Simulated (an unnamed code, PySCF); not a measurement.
Pair of molecules: NH3 (SMILES N) (first 4 atoms) with CHF3 (SMILES FC(F)F); geometry from B3LYP-D3(BJ)/def2-TZVP.
(charge 0, multiplicity 1):
```xyz
9

N     -0.0733    -0.1000     0.0294
H      0.7195    -0.6063    -0.3493
H     -0.9114    -0.5810    -0.2784
H     -0.0779     0.8174    -0.4029
F      1.2854     0.4793     3.7908
C      0.0623     0.1019     3.3748
F     -0.8274     0.9987     3.8391
F     -0.2174    -1.0879     3.9382
H      0.0215     0.0382     2.2854
```

Monomers are frozen at their geometry in the pair; levels with a basis set take the counterpoise correction.

Correlated levels freeze the cores. CBS: X⁻³ extrapolation of the correlation energy, Hartree–Fock from the larger set.

Run with the unnamed code; PySCF for the dispersion terms. Values without a source in brackets are computed.

The comparison value is -190.7 meV (MP2/CBS(aug-cc-pVDZ, aug-cc-pVTZ) + ΔCCSD(T)/aug-cc-pVDZ). It is a level with limits of its own, not the exact answer.

Q: Order these levels by how close they come to the comparison value for the interaction energy, closest first: PBE-D4/def2-TZVPPD, revPBE/def2-TZVPPD, BHLYP-D3(BJ)/def2-TZVPPD. Give each level's value less the comparison value.

A: PBE-D4/def2-TZVPPD (-10.3 meV), BHLYP-D3(BJ)/def2-TZVPPD (-24.9 meV), revPBE/def2-TZVPPD (71.6 meV)
